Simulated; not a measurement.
Two isomers of CH6O2Sn: A = `[CH3][SnH]([OH])[OH]`, B = `O[CH2][SnH2][OH]`.

Calculated with an electronic-structure code (gas phase, PBE0-D4/def2-TZVP geometries, no zero-point term in ΔE). CBS: MP2 limit from def2 TZ/QZ plus the TZ coupled-cluster correction, frozen cores. Functionals use def2-TZVPP. B3LYP here is the variant with VWN-RPA as its local correlation; programs differ in this. Elements past krypton have def2 core potentials. For Sn outer-core shells are correlated without core-valence functions, which leaves a few kJ/mol of doubt a bond. One conformer a species, not always the lowest.

Which isomer does CCSD(T)/CBS put lower? Give the gap. (An estimate is asked.)

The program gave: A, by 37.9 kcal/mol.

Give E(B) − E(A) in kcal/mol with B3LYP, ωB97M-V, MP2/def2-TZVPP, CCSD(T)/def2-TZVPP, PBE0-D4, HF/def2-TZVPP, PBE-D4. (Estimate.)

Computed: B3LYP 35.1, ωB97M-V 35.5, MP2/def2-TZVPP 38.7, CCSD(T)/def2-TZVPP 36.2, PBE0-D4 34.4, HF/def2-TZVPP 34.6, PBE-D4 34.7. None reverses the order clearly.

Largest T1 diagnostic: 0.013.

In def2-TZVPP, CCSD(T) changes the Hartree–Fock value by +1.7 kcal/mol (the triples alone add +0.5 kcal/mol) and MP2 changes it by +4.2 kcal/mol.

Wall-clock times of runs on species here (10 atoms): PBE-D4/def2-TZVPP single point (2 runs), 1.7 to 1.8 s each; B97M-V/def2-TZVPP single point, 7.5 s; PBE0-D4/def2-TZVP relaxation (2 runs), 70 to 83 s each; CCSD(T)/def2-TZVPP single point (2 runs), 2 to 2.4 min each. They ran on 4 threads of Arm Neoverse V2 (where recorded). Some hosts were shared, and the program was a development build.
